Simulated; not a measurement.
A set of 12 reactions (group exchange), with CCSD(T)/CBS values in kJ/mol:

```
                                                                             reaction     ΔE
                                   `NBO[SiH2]Cl` + `[ZnH2]` → `Cl[SiH2][ZnH]` + `NBO`   84.7
                                       `C=C([SiH3])Br` + `BN` → `C=C([SiH3])BN` + HBr  -62.0
                                 `C[SiH](F)B[SiH3]` + `BO` → `OBB[SiH3]` + `C[SiH2]F`   -3.8
`[OH][GeH]([GeH3])[GeH3]` + `B[CH2][AlH2]` → `B[CH2][AlH][GeH3]` + `[OH][GeH2][GeH3]`    2.6
                          `C[O][Ga]([OH])[SH]` + `C=CF` → `C[O][GaH][OH]` + `F/C=C\S`  130.3
                              `O=CS[SiH3]` + `C#CC[SeH]` → `[SiH3]C[SeH]` + `C#CSC=O`   75.7
                           `CN(C)C` + `[CH3][GaH][F]` → `[CH3][Ga]([CH3])[F]` + `CNC`  -58.4
                                   `N[Si](O)(Cl)Br` + `C=C` → `C=C[Si](N)(O)Cl` + HBr   89.8
                                          `OB/C=N/CS` + `B1CS1` → `SCC1BS1` + `N=CBO`  -30.2
             `CC(=N)[SiH3]` + `[CH]1=[CH][GeH2]1` → `[SiH3][C]1=[CH][GeH2]1` + `CC=N`  -37.1
              `[NH2][Zr]([NH2])([OH])[OH]` + CH₄ → `[CH3][Zr]([NH2])([OH])[OH]` + NH₃   99.7
                                                    `FBBF` + SiH₄ → `FBB[SiH3]` + H–F  135.7
```

Calculated with an electronic-structure code (gas phase, PBE0-D4/def2-TZVP geometries, no zero-point term in ΔE). CCSD(T)/CBS is the MP2 limit (def2-TZVPP, def2-QZVPP) plus CCSD(T) − MP2 in def2-TZVPP, frozen cores. This one scheme is used for every species. Double bonds are as drawn, so ΔE can hold a change between cis and trans. DFT in def2-TZVPP. B3LYP here is the variant with VWN-RPA as its local correlation; programs differ in this. def2 core potentials past Kr. For Br, Ga, Ge, Se, Zr outer-core shells are correlated without core-valence functions, which leaves a few kJ/mol of doubt a bond. Scalar relativity is left out up to krypton. Each species was taken in one conformer, which may not be the lowest.

(1) Give the mean, mean absolute and largest difference (level minus CCSD(T)/CBS, kJ/mol) for: PBE-D4, PBE0-D4, ωB97X-V, ωB97M-V, B2PLYP, B3LYP, HF/def2-TZVPP, MP2/def2-TZVPP, SCS-MP2/def2-TZVPP, CCSD(T)/def2-TZVPP, HF/def2-QZVPP, MP2/def2-QZVPP, MP2/CBS(def2), CCSD/CBS(def2). (Best estimate.)

The largest T1 diagnostic in the set is 0.017, for `C#CSC=O` (customary mark 0.02).

CCSD(T)/CBS is a level of theory with its own doubt, and the functionals carry their triple-zeta basis error, so these figures describe this set and don't rank the functionals.

## Answers

(1) The calculation gave: 
```csv
level,mean,mean absolute,largest
PBE-D4,-3.3,6.0,-19.7
PBE0-D4,-2.1,3.6,-13.3
ωB97X-V,1.7,3.3,7.8
ωB97M-V,1.4,3.0,9.3
B2PLYP,2.2,4.1,13.8
B3LYP,1.5,4.9,13.9
HF/def2-TZVPP,7.8,10.0,29.4
MP2/def2-TZVPP,2.1,3.3,9.5
SCS-MP2/def2-TZVPP,3.4,4.5,14.4
CCSD(T)/def2-TZVPP,1.0,2.1,-6.5
HF/def2-QZVPP,7.8,10.1,29.8
MP2/def2-QZVPP,1.6,2.7,7.4
MP2/CBS(def2),1.2,2.7,5.4
CCSD/CBS(def2),0.6,1.2,2.5
```

Wall-clock times of runs on species here (2 to 13 atoms): PBE-D4/def2-TZVPP single point (47 runs), 0.2 to 15 s each on 2 to 4 threads, plus one NVIDIA H100 GPU for 2 of the runs; B97M-V/def2-TZVPP single point (41 runs), 0.45 to 31 s each on 2 to 4 threads, plus one NVIDIA H100 GPU for one of the runs; wB97M-V/def2-TZVPP single point (47 runs), 0.55 to 50 s each on 2 to 4 threads, plus one NVIDIA H100 GPU for 2 of the runs; CCSD(T)/def2-QZVPP single point (11 runs), 0.75 s to 8.2 min each on 2 threads, plus one NVIDIA H100 GPU for 3 of the runs; PBE0-D4/def2-TZVP relaxation (47 runs), 0.76 s to 1.9 min each on 2 to 4 threads, plus one NVIDIA H100 GPU for 6 of the runs; PBE0-D4/def2-TZVP vibrational analysis (40 runs), 1.2 s to 3.3 min each on 2 to 4 threads, plus one NVIDIA H100 GPU for 3 of the runs. They ran on various AMD EPYC, Arm Neoverse and Intel Xeon processors (where recorded). Some hosts and some GPUs were shared, and the program was a development build.
